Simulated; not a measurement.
Ideal-gas functions of F₂H₃NSi (`N[SiH](F)F`) at 400 K and 1 bar, from a frequency run at PBE0-D4/def2-TZVP.

Molar mass 83.11 g/mol, point group C1 (symmetry number 1), electronic degeneracy 1, moments of inertia 69.904, 79.309, 128.922 u Å². Harmonic wavenumbers (cm⁻¹, unscaled): 120, 274, 336, 346, 377, 734, 825, 846, 893, 956, 985, 1578, 2310, 3620, 3716.

Use S(trans) = R[1.5 ln M + 2.5 ln T − 1.1517]; rotational temperatures θ = 24.2544 K / I; S(rot) = R[ln(√π/σ · √(T³/θAθBθC)) + 1.5]; for each mode x = 1.438777 ν̃/T, S = R[x/(eˣ − 1) − ln(1 − e⁻ˣ)] and H = RT x/(eˣ − 1); 1 cm⁻¹ = 0.0119627 kJ/mol; R = 8.31446 J/(mol·K).

By hand: the entropy, in J/(mol·K).

Translation 170.1. Rotation: θ = 0.347, 0.3058, 0.1881 K, giving 108.2. Vibration, mode by mode: 15.36, 8.76, 7.23, 7.01, 6.39, 2.30, 1.78, 1.67, 1.46, 1.22, 1.12, 0.19, 0.02, 0.00, 0.00, in all 54.5. Electronic 0.0. Sum 332.8 J/(mol·K).

By hand: H − E and G − E in kJ/mol, counted from the electronic energy.

Zero-point energy ½ × 17916 × 0.0119627 = 107.2; thermal vibration 12.5; translation, rotation and pV give 4 RT = 13.3. H − E = 133.0 kJ/mol, and G − E = 133.0 − 400 × 332.8/1000 = -0.1 kJ/mol.

Vibration gives 16 % of the entropy, 15.4 J/(mol·K) of it from the mode under 150 cm⁻¹: soft modes count most, and the harmonic formula is weakest for them. The sum counts one conformer and one mirror image; others add a mixing term.

Wall-clock times of runs on this molecule (7 atoms): PBE0-D4/def2-TZVP relaxation, 30 s; PBE0-D4/def2-TZVP vibrational analysis, 71 s. They ran on 2 threads of AMD EPYC 7R13. The hosts were shared, so the times are rough. The program was a development build.
